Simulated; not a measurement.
Values are calculated unless marked as measured or tabulated.
The table gives one normalised radial function P(r) = r R(r) (large component) of Cm61+ in [Ar] 3d10 4s2 4p5 (r in bohr). Level of theory: Dirac Kohn-Sham, LDA (Slater exchange, Perdew-Wang correlation), spin-unpolarised, spherical densities, finite nucleus; open shells fill j = l - 1/2 first; Fermi nuclear charge, rms radius 5.8153 fm (a radial shooting solver on a logarithmic mesh with Libxc functionals).

r,P
0.0007472,0.3145
0.0009424,0.3629
0.001198,0.4177
0.001523,0.4761
0.001921,0.5339
0.002442,0.5915
0.003104,0.6411
0.003914,0.6735
0.004976,0.6795
0.006326,0.6431
0.007978,0.5519
0.01014,0.3841
0.01289,0.1330
0.01626,-0.1813
0.02067,-0.5431
0.02628,-0.8624
0.03314,-1.0146
0.04212,-0.8756
0.05355,-0.3561
0.06753,0.4269
0.08585,1.2015
0.1091,1.4329
0.1387,0.7473
0.175,-0.6125
0.2224,-1.9301
0.2828,-2.2922
0.3566,-1.6647
0.4533,-0.7420
0.5763,-0.1915
0.7268,-0.0278
0.9239,-0.0017

Which n and l does it have? It may be an empty orbital.

Answer. n = 4, l = 0: the number of nodes gives n - l - 1 = 3, the rise at small r points to l (this Dirac orbital starts outside the nucleus as r^gamma with gamma = sqrt((l + 1)^2 - (Z/c)^2) = 0.71; the j = 1/2 orbital of l + 1 starts with the same power, but with a smaller coefficient, and then steepens), and the extent must fit the shell. The curve is that of 4s1/2. 4s1/2: eigenvalue -4676.5 eV, 3 radial nodes at r = 0.0143, 0.0599, 0.159 bohr, <r> = 0.272 bohr, 90 % of the charge inside 0.385 bohr.

Cost: the calculation behind this needed 0.11 s (wall time) on one thread (processor not recorded).
